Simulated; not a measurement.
Stepwise reaction of `CCB(Cl)Cl` with hydrogen fluoride, as a gas-phase model of exchange steps in deposition or etching. ΔE in kJ/mol; ΔG adds harmonic PBE0-D4 terms to CCSD(T)/CBS, at 1 bar.

Calculated with an electronic-structure code (gas phase, PBE0-D4/def2-TZVP geometries, no zero-point term in ΔE). CBS: MP2 limit from def2 TZ/QZ plus the TZ coupled-cluster correction, frozen cores. This one scheme is used for every species. Functionals use def2-TZVPP. B3LYP here is the variant with VWN-RPA as its local correlation; programs differ in this. One conformer a species, not always the lowest.

```tsv
step	reaction	PBE-D4	B3LYP-D4	ωB97M-V	CCSD(T)/CBS	ΔG(600 K)
1	`CCB(Cl)Cl` + H–F → `CCB(F)Cl` + HCl	-50.8	-59.9	-59.0	-51.4	-56.5
2	`CCB(F)Cl` + H–F → `CCB(F)F` + HCl	-57.0	-66.3	-65.1	-60.0	-64.2
```

(1) By hand: ΔE of the 2 steps together at CCSD(T)/CBS.

Answers

(1) (-51.4) + (-60.0) = -111.4 kJ/mol, or -55.7 kJ/mol a step.

In ΔE each step is lower than the one before. All are downhill at CCSD(T)/CBS. ΔG lies between -64.2 and -56.5 kJ/mol a step. PBE-D4 differs from CCSD(T)/CBS by 0.6 to 3.0 kJ/mol a step. Isolated molecules leave out the surface, adducts and barriers. Largest T1 diagnostic: 0.011.

Wall-clock times of runs on species here (2 to 10 atoms): PBE-D4/def2-TZVPP single point (5 runs), 0.2 to 2.5 s each; PBE0-D4/def2-TZVP vibrational analysis (5 runs), 1.2 s to 2.4 min each. They ran on 2 to 4 threads of Arm Neoverse V1 or Arm Neoverse V2 (where recorded). Some hosts were shared with other jobs. The program was a development build.
